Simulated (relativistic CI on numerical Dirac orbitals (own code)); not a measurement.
**Level scheme of Mt84+**

Method of calculation: Dirac-Coulomb-Breit CI, orbitals from a KLI potential per configuration, a model potential for QED, unscaled Slater integrals (own radial code, finite nucleus).

CI space (outside the closed core [Ne]): 3s2 3p6 3d7, 3s2 3p5 3d8, 3s2 3p4 3d9, 3s 3p6 3d8, 3p6 3d9, 3s 3p5 3d9, 3s2 3p6 3d6 4s, 3s2 3p6 3d6 4p, 3s2 3p4 3d8 4s, 3s2 3p6 3d6 4d, 3s2 3p5 3d7 4s, 3s2 3p6 3d6 4f, 3s2 3p4 3d8 4p, 3s2 3p6 3d5 4s2, 3s2 3p5 3d7 4p, 3s2 3p6 3d6 5s. Levels of other configurations are missing.

The lowest level is 3s2 3p6 3d7 4F_9/2, with 51 % of that term; Hund's rules for 3s2 3p6 3d7 give 4F with J = 9/2, in agreement.

```csv
No.,Configuration,Term,J,E (Ry),%,Landé g,Lifetime (s),jj configuration (%)
1,3s2 3p6 3d7,4F,9/2,0.000,51,1.181,,3d5/2^3 (100)
2,3s2 3p6 3d7,2P,3/2,1.724,49,1.180,,3d5/2^3 (100)
3,3s2 3p6 3d7,2D,5/2,2.752,54,1.181,3.20e-02,3d5/2^3 (100)
4,3s2 3p6 3d7,4F,7/2,31.245,79,1.141,1.00e-09,3d3/2^3 3d5/2^4 (100)
5,3s2 3p6 3d7,4F,9/2,31.828,42,1.100,1.92e-09,3d3/2^3 3d5/2^4 (100)
6,3s2 3p6 3d7,4P,3/2,32.575,38,1.037,1.04e-09,3d3/2^3 3d5/2^4 (100)
7,3s2 3p6 3d7,2H,11/2,32.740,100,1.062,2.30e-08,3d3/2^3 3d5/2^4 (100)
8,3s2 3p6 3d7,4P,5/2,32.866,51,1.340,1.90e-09,3d3/2^3 3d5/2^4 (100)
9,3s2 3p6 3d7,2P,1/2,32.914,52,1.596,1.56e-09,3d3/2^3 3d5/2^4 (100)
10,3s2 3p6 3d7,2F,7/2,33.912,65,1.037,9.32e-09,3d3/2^3 3d5/2^4 (100)
11,3s2 3p6 3d7,2F,5/2,34.354,56,1.022,3.84e-09,3d3/2^3 3d5/2^4 (100)
12,3s2 3p6 3d7,2D,3/2,36.802,89,0.804,3.68e-09,3d3/2^3 3d5/2^4 (100)
13,3s2 3p6 3d7,4F,5/2,63.254,71,1.056,5.92e-10,3d3/2^2 3d5/2^5 (100)
14,3s2 3p6 3d7,4P,3/2,63.882,37,1.116,6.87e-10,3d3/2^2 3d5/2^5 (100)
15,3s2 3p6 3d7,2H,9/2,64.105,54,0.988,1.14e-09,3d3/2^2 3d5/2^5 (100)
16,3s2 3p6 3d7,2G,7/2,64.428,49,1.006,1.13e-09,3d3/2^2 3d5/2^5 (100)
17,3s2 3p6 3d7,4P,1/2,64.515,52,1.690,9.22e-10,3d3/2^2 3d5/2^5 (100)
18,3s2 3p6 3d7,2D,5/2,67.723,62,1.148,1.02e-09,3d3/2^2 3d5/2^5 (100)
19,3s2 3p5 3d8,4G°,11/2,73.948,84,1.216,1.81e-12,3p3/2^3 3d5/2^4 (100)
20,3s2 3p5 3d8,2D°,5/2,75.460,55,1.187,4.23e-13,3p3/2^3 3d5/2^4 (100)
21,3s2 3p5 3d8,2F°,7/2,75.629,52,1.213,7.91e-13,3p3/2^3 3d5/2^4 (100)
22,3s2 3p5 3d8,4F°,9/2,76.190,56,1.197,1.62e-13,3p3/2^3 3d5/2^4 (100)
23,3s2 3p5 3d8,2P°,1/2,77.852,57,1.094,1.29e-13,3p3/2^3 3d5/2^4 (100)
24,3s2 3p5 3d8,2F°,7/2,79.488,45,1.203,7.48e-14,3p3/2^3 3d5/2^4 (100)
25,3s2 3p5 3d8,2P°,3/2,79.759,61,1.251,3.01e-13,3p3/2^3 3d5/2^4 (100)
26,3s2 3p5 3d8,2D°,5/2,79.854,58,1.150,1.37e-13,3p3/2^3 3d5/2^4 (100)
27,3s2 3p5 3d8,2P°,3/2,81.053,46,1.250,8.01e-14,3p3/2^3 3d5/2^4 (99)
28,3s2 3p6 3d7,2D,3/2,96.098,48,0.785,4.82e-10,3d3/2 3d5/2^6 (100)
29,3s2 3p5 3d8,4G°,9/2,106.023,63,1.141,4.20e-13,3p3/2^3 3d3/2^3 3d5/2^5 (100)
30,3s2 3p5 3d8,4F°,7/2,106.720,33,1.198,3.15e-13,3p3/2^3 3d3/2^3 3d5/2^5 (100)
31,3s2 3p5 3d8,4P°,5/2,108.197,40,1.244,2.21e-13,3p3/2^3 3d3/2^3 3d5/2^5 (100)
32,3s2 3p5 3d8,2H°,11/2,108.245,84,1.091,3.79e-13,3p3/2^3 3d3/2^3 3d5/2^5 (100)
33,3s2 3p5 3d8,2D°,3/2,108.263,43,1.022,1.62e-13,3p3/2^3 3d3/2^3 3d5/2^5 (100)
34,3s2 3p5 3d8,4D°,5/2,108.310,50,1.203,2.12e-13,3p3/2^3 3d3/2^3 3d5/2^5 (100)
35,3s2 3p5 3d8,2S°,1/2,108.382,37,1.457,1.61e-13,3p3/2^3 3d3/2^3 3d5/2^5 (100)
36,3s2 3p5 3d8,2G°,7/2,108.932,47,1.037,1.77e-13,3p3/2^3 3d3/2^3 3d5/2^5 (100)
37,3s2 3p5 3d8,2D°,5/2,110.180,37,1.160,9.76e-14,3p3/2^3 3d3/2^3 3d5/2^5 (99)
38,3s2 3p5 3d8,2G°,7/2,110.440,37,1.093,8.50e-14,3p3/2^3 3d3/2^3 3d5/2^5 (99)
39,3s2 3p5 3d8,2G°,9/2,110.813,66,1.066,8.73e-14,3p3/2^3 3d3/2^3 3d5/2^5 (100)
40,3s2 3p5 3d8,4S°,3/2,110.819,38,1.424,9.00e-14,3p3/2^3 3d3/2^3 3d5/2^5 (100)
41,3s2 3p5 3d8,2D°,3/2,112.029,55,0.987,1.14e-13,3p3/2^3 3d3/2^3 3d5/2^5 (100)
42,3s2 3p5 3d8,2F°,5/2,112.471,74,0.920,1.16e-13,3p3/2^3 3d3/2^3 3d5/2^5 (100)
43,3s2 3p5 3d8,2P°,1/2,112.769,67,0.641,1.25e-13,3p3/2^3 3d3/2^3 3d5/2^5 (100)
44,3s2 3p5 3d8,4D°,3/2,139.817,29,0.914,1.30e-13,3p3/2^3 3d3/2^2 3d5/2^6 (100)
45,3s2 3p5 3d8,2G°,7/2,140.681,37,0.992,1.28e-13,3p3/2^3 3d3/2^2 3d5/2^6 (100)
46,3s2 3p5 3d8,2D°,5/2,140.783,28,0.975,1.25e-13,3p3/2^3 3d3/2^2 3d5/2^6 (99)
47,3s2 3p5 3d8,4D°,1/2,140.788,65,0.247,1.23e-13,3p3/2^3 3d3/2^2 3d5/2^6 (100)
48,3s2 3p5 3d8,2P°,3/2,143.990,46,1.263,1.27e-13,3p3/2^3 3d3/2^2 3d5/2^6 (100)
49,3s2 3p4 3d9,2F,7/2,152.293,50,1.228,9.69e-14,3p3/2^2 3d5/2^5 (100)
50,3s2 3p4 3d9,4F,9/2,152.461,67,1.232,8.85e-14,3p3/2^2 3d5/2^5 (100)
51,3s2 3p4 3d9,2P,1/2,153.798,69,0.946,7.77e-14,3p3/2^2 3d5/2^5 (100)
52,3s2 3p4 3d9,2D,5/2,156.061,71,1.190,9.00e-14,3p3/2^2 3d5/2^5 (100)
53,3s2 3p4 3d9,2P,3/2,156.991,47,1.188,5.20e-14,3p3/2^2 3d5/2^5 (100)
54,3s2 3p4 3d9,2D,5/2,157.483,51,1.218,4.46e-14,3p3/2^2 3d5/2^5 (99)
55,3s2 3p4 3d9,4P,3/2,185.652,29,1.178,6.19e-14,3p3/2^2 3d3/2^3 3d5/2^6 (100)
56,3s2 3p4 3d9,2F,7/2,186.454,37,1.073,6.24e-14,3p3/2^2 3d3/2^3 3d5/2^6 (100)
57,3s2 3p4 3d9,4P,1/2,186.681,56,1.890,5.97e-14,3p3/2^2 3d3/2^3 3d5/2^6 (100)
58,3s2 3p4 3d9,2F,5/2,186.684,34,1.088,6.09e-14,3p3/2^2 3d3/2^3 3d5/2^6 (99)
59,3s2 3p4 3d9,2D,3/2,189.248,72,0.793,5.94e-14,3p3/2^2 3d3/2^3 3d5/2^6 (100)
60,3s2 3p5 3d8,4D°,7/2,252.018,44,1.240,5.75e-15,3p1/2 3p3/2^4 3d5/2^4 (100)
61,3s2 3p5 3d8,2G°,9/2,253.012,44,1.115,5.39e-15,3p1/2 3p3/2^4 3d5/2^4 (100)
62,3s2 3p5 3d8,2P°,3/2,253.462,31,1.274,5.68e-15,3p1/2 3p3/2^4 3d5/2^4 (100)
63,3s2 3p5 3d8,2F°,5/2,254.008,39,1.057,5.47e-15,3p1/2 3p3/2^4 3d5/2^4 (100)
64,3s2 3p5 3d8,2P°,1/2,256.588,68,0.620,5.56e-15,3p1/2 3p3/2^4 3d5/2^4 (100)
65,3s2 3p5 3d8,4G°,7/2,281.297,48,0.990,1.15e-14,3p1/2 3p3/2^4 3d3/2^3 3d5/2^5 (100)
66,3s2 3p5 3d8,4F°,5/2,281.497,25,1.034,1.11e-14,3p1/2 3p3/2^4 3d3/2^3 3d5/2^5 (100)
67,3s2 3p5 3d8,4D°,3/2,282.215,40,1.126,1.14e-14,3p1/2 3p3/2^4 3d3/2^3 3d5/2^5 (100)
68,3s2 3p5 3d8,4P°,1/2,282.641,50,1.762,1.15e-14,3p1/2 3p3/2^4 3d3/2^3 3d5/2^5 (100)
69,3s2 3p5 3d8,2H°,9/2,282.848,61,0.971,1.18e-14,3p1/2 3p3/2^4 3d3/2^3 3d5/2^5 (100)
70,3s 3p6 3d8,4F,9/2,283.300,83,1.267,4.88e-15,3s 3d5/2^4 (100)
```

Energies count from the lowest computed level; ° marks odd parity; lifetimes are radiative, by E1, M1, E2, M2 decay to levels of this space only; some are left blank where a channel outside the calculation adds to the decay or the decay crosses a small, uncertain gap. Filled j subshells are mostly left out of the jj labels.

The mean weight of the leading LS term, summed over parents, in these 70 levels is 53 %, and that of the leading jj configuration (from the same eigenvectors) 100 %, so jj coupling describes them better and the LS labels are nominal.

At this charge energies of transitions that change n are usually good to better than 1 %, and those within a shell (Δn = 0) to a few per cent.

LS names give the leading component of a level, which can be under half, so a name can repeat, a term be missing and a line seem to break the LS rules.

The run behind this needed 2.5 s (wall time) on one thread (processor not recorded).
